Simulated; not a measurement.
The thulium ion Tm2+, configuration [Xe] 4f13 (the NIST ground configuration). Calculated with a radial shooting solver on a logarithmic mesh with Libxc functionals: Dirac Kohn-Sham, LDA (Slater exchange, Perdew-Wang correlation), spin-unpolarised, spherical densities, finite nucleus; open shells fill j = l - 1/2 first; Fermi nuclear charge, rms radius 5.2256 fm.

Normalised radial functions P(r) = r R(r) (large component), r in bohr:

```
   r/bohr * 5s1/2, o 4f5/2, + 4f7/2 (the largest magnitude, 1.14, reaches the edge; | marks zero, & curves that meet)
 0.001464                             & *
 0.001937                             & *
 0.002563                             & *
 0.003391                             &  *
 0.004486                             &  *
 0.005936                             &   *
 0.007854                             &   *
  0.01039                             &   *
  0.01375                             &  *
  0.01819                             & *
  0.02407                             &
  0.03185                          *  &
  0.04214                        *    &
  0.05576                       *     +o
  0.07378                        *    |&
  0.09761                             * +o
   0.1292                             |    & *
   0.1709                             |        &
   0.2261                             |   *          &
   0.2968                      *      |                    &
   0.3927                *            |                        +o
   0.5196                      *      |                          &
   0.6875                             |        *              &
   0.9096                             |                  &   *
    1.204                             |             &          *
    1.592                             |        &       *
    2.107                             |    &  *
    2.788                             | *&
    3.689                             *&
    4.881                             &
```

5s1/2: eigenvalue -68.141 eV, 4 radial nodes at r = 0.0241, 0.0959, 0.250, 0.591 bohr, <r> = 1.23 bohr, 90 % of the charge inside 1.78 bohr. 4f5/2: eigenvalue -18.497 eV, 0 radial nodes, <r> = 0.789 bohr, 90 % of the charge inside 1.38 bohr. 4f7/2: eigenvalue -17.296 eV, 0 radial nodes, <r> = 0.809 bohr, 90 % of the charge inside 1.42 bohr.

The run behind this took 0.15 s (wall time) on one thread (processor not recorded).
